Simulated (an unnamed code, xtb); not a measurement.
One start relaxed at several levels (xtb for GFN2-xTB, else the unnamed code in def2-TZVP with def2 ECPs; the unnamed code runs restricted): MoF3Cl3, start shape: octahedral, trans Cl/Cl, Cl/F, F/F.

```xyz
7

Mo    -0.0033     0.0460    -0.0422
F      0.6303     1.3890     1.3715
F     -0.6369    -1.2971    -1.4559
F     -0.1115     1.5543    -1.4267
Cl    -2.3654     0.4745     0.6093
Cl     0.1280    -1.7841     1.6376
Cl     2.3588    -0.3826    -0.6937
```
Charge 0, spin multiplicity 1.

Bonds are judged by distance (1.2 times the sum of covalent radii, 1.32 for bridging hydrogen, 1.5 where pieces are held stiffly; atoms across a flat four-ring of two O, N, S or halogen bridges, and doubly bridged s-block atoms, are not joined).

```
level                first stationary point  lowering from it (kcal/mol)                                 final structure  point group  Cl–Mo bonds (Å)  F–Mo bonds (Å)  lowest mode (cm⁻¹)  rough cost (core-s, shared machine)
-------------------  ----------------------  ---------------------------  ----------------------------------------------  -----------  ---------------  --------------  ------------------  -----------------------------------
GFN2-xTB                            minimum                          0.0  same bonds, octahedral, trans Cl/Cl, Cl/F, F/F          C2v   2.169 to 2.278  1.763 to 1.811                  87                                    -
B3LYP (VWN5)-D3(BJ)                 minimum                          0.0  same bonds, octahedral, trans Cl/Cl, Cl/F, F/F          C2v              ___             ___                  83                                  400
```

Estimate the withheld B3LYP (VWN5)-D3(BJ) entries.


- B3LYP (VWN5)-D3(BJ), Cl–Mo bonds (Å): 2.275 to 2.286
- B3LYP (VWN5)-D3(BJ), F–Mo bonds (Å): 1.843 to 1.856
